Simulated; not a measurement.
Reactions of H7N4Nb, SMILES `[NH]=[Nb]([NH2])([NH2])[NH2]`.

Program: an electronic-structure code. Geometries: PBE0-D4/def2-TZVP. ΔE: electronic, gas phase. CCSD(T)/CBS is the MP2 limit (def2-TZVPP, def2-QZVPP) plus CCSD(T) − MP2 in def2-TZVPP, frozen cores. This one scheme is used for every species. DFT in def2-TZVPP. Elements past krypton have def2 core potentials. For Ga, Nb outer-core shells are correlated without core-valence functions, which leaves a few kJ/mol of doubt a bond. Scalar relativity is left out up to krypton. One conformer a species, not always the lowest.

```
                                                                                               reaction  CCSD(T)/CBS(def2) (eV)
                `[NH]=[Nb]([NH2])([NH2])[NH2]` + `BCC(F)Cl` → `[NH]=[Nb]([NH2])([NH2])[Cl]` + `BCC(N)F`                   -1.34
                             `[NH]=[Nb]([NH2])([NH2])[NH2]` + HCl → `[NH]=[Nb]([NH2])([NH2])[Cl]` + NH₃                   -1.13
                              `[NH]=[Nb]([NH2])([NH2])[NH2]` + H–F → `[NH]=[Nb]([NH2])([NH2])[F]` + NH₃                   -1.02
                             `[NH]=[Nb]([NH2])([NH2])[NH2]` + H₂O → `[NH]=[Nb]([NH2])([NH2])[OH]` + NH₃                   -0.59
`[NH]=[Nb]([NH2])([NH2])[NH2]` + `N=[CH][GaH][OH]` → `[NH]=[Nb]([NH2])([NH2])[OH]` + `N=[CH][GaH][NH2]`                       ?
```

(1) Fill in the missing values. (Estimate.)

Largest T1 diagnostic: 0.020, for `[NH]=[Nb]([NH2])([NH2])[F]`.

## Answers

(1) The program gave: `[NH]=[Nb]([NH2])([NH2])[NH2]` + `N=[CH][GaH][OH]` → `[NH]=[Nb]([NH2])([NH2])[OH]` + `N=[CH][GaH][NH2]`: -0.51 eV.

Wall-clock times of runs on species here (2 to 12 atoms): CCSD(T)/def2-QZVPP single point (5 runs), 0.75 to 27 s each on 2 threads, plus one NVIDIA H100 GPU for one of the runs; PBE0-D4/def2-TZVP vibrational analysis (10 runs), 0.8 s to 3 min each on 2 to 4 threads, plus one NVIDIA H100 GPU for 2 of the runs. They ran on various AMD EPYC and Arm Neoverse processors (where recorded). Some hosts and some GPUs were shared with other jobs. The program was a development build.
